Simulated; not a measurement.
`CC(C)[NH][AlH2]`. Charge 0, multiplicity 1.

| atom | x (Å) | y (Å) | z (Å) |
| --- | --- | --- | --- |
| C1 | 0.791 | -1.424 | 0.473 |
| C2 | 0.165 | -0.262 | -0.287 |
| C3 | -0.972 | -0.742 | -1.178 |
| N4 | -0.275 | 0.787 | 0.617 |
| Al5 | 0.281 | 2.461 | 0.721 |
| H6 | 1.629 | -1.081 | 1.083 |
| H7 | 1.153 | -2.197 | -0.210 |
| H8 | 0.055 | -1.884 | 1.140 |
| H9 | 0.938 | 0.177 | -0.930 |
| H10 | -1.395 | 0.088 | -1.747 |
| H11 | -0.631 | -1.507 | -1.880 |
| H12 | -1.773 | -1.178 | -0.572 |
| H13 | -0.995 | 0.453 | 1.245 |
| H14 | 1.412 | 2.918 | -0.291 |
| H15 | -0.383 | 3.393 | 1.816 |

(1) List the harmonic frequencies (cm⁻¹, unscaled) at PBE0-D4/def2-TZVP. (Best estimate.)

(2) Is this a minimum?

(3) Give the ideal-gas thermochemistry at 298.15 K and 1 bar (rigid rotor, harmonic oscillator; point group Cs, symmetry number 1).

Answers

(1) Computed: 66, 166, 214, 233, 266, 343, 428, 442, 526, 574, 594, 729, 782, 883, 924, 945, 1030, 1146, 1153, 1201, 1313, 1347, 1388, 1405, 1428, 1472, 1476, 1491, 1495, 1928, 1935, 3027, 3035, 3041, 3106, 3114, 3128, 3131, 3570.

(2) Yes, all 39 modes are real.

(3) Zero-point energy 325.8 kJ/mol; H(298) − E = 348.6 kJ/mol; entropy 352.1 J/(mol·K), of which translation 164.6, rotation 112.5, vibration 75.0; G(298) − E = 243.6 kJ/mol. Modes under 100 cm⁻¹ are hindered rotations or soft bends, so the harmonic entropy is rough.

Wall times of runs on this molecule (15 atoms): PBE0-D4/def2-TZVP relaxation, 40 s; PBE0-D4/def2-TZVP vibrational analysis, 4.3 min. They ran on 4 threads of Arm Neoverse V1. The hosts were shared, so the times are rough. The program was a development build.
